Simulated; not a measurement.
Values are calculated unless marked as measured or tabulated.
Problem. Successive ionisation energies (eV) of one element, from differences of total energies of ions in their ground configurations, starting at charge 22: 588.27, 619.71, 651.54, 699.93, 733.23, 766.89, 800.89, 953.18, 989.14, 1025.4, 1061.8, 1203.2, 1243.7, 1362.0, 1403.7, 1661.0, 1731.8, 1803.6, 1876.5, 1950.4, 2025.4, 2101.4. Level of theory: Dirac Kohn-Sham, exchange-only PBE, spin-unpolarised, spherical densities, finite nucleus; open shells fill j = l - 1/2 first; Fermi nuclear charge, rms radius 5.82 fm (estimated from 0.836 A^(1/3) + 0.57 fm) (a radial shooting solver on a logarithmic mesh with Libxc functionals). Which element is it?

Solution. Berkelium (Z = 97). The first species listed is Bk22+ in [Xe] 4f14 5d7, the last Bk43+ in [Kr] 4d10 4f8.

Time and hardware: 23 timed runs behind this took 0.11 to 0.16 s of wall time each (median 0.13 s), on one thread (processor not recorded).
